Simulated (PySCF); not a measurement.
Input for PySCF:
```python
from pyscf import gto, scf, dft

mol = gto.M(
    atom='''
C    -0.02398035   -0.00988421    0.85291858
C     0.01415246   -0.64253561   -0.50675464
C     0.01392072    0.65410679   -0.49173477
H     0.86570208   -0.01692030    1.47406113
H    -0.94715748   -0.01665393    1.42309451
H     0.02873121   -1.56595013   -1.03014057
H     0.02816727    1.58940251   -0.99359004
''',
    basis='6-31g*',
    verbose=4,
)

mf = dft.RKS(mol)
mf.xc = 'tpss'
mf.kernel()
```

**Question.** Predict the Mulliken (on the basis functions themselves) charges in atom order from PySCF with TPSS/6-31G*.

**Answer.** C1 -0.34, C2 -0.12, C3 -0.12, H4 0.14, H5 0.14, H6 0.15, H7 0.15

**Question.** Predict the HOMO-LUMO gap from TPSS/6-31G*.

**Answer.** 5.56 eV

**Question.** Give the number of basis functions at the level TPSS/6-31G*.

**Answer.** 50

**Question.** What is the computed total energy (TPSS/6-31G*)?

**Answer.** -116.641464 Ha

**Question.** Predict the nuclear repulsion energy from TPSS/6-31G*.

**Answer.** 64.1102 Eh

**Question.** Predict the dipole moment from TPSS/6-31G*.

**Answer.** 0.49 D
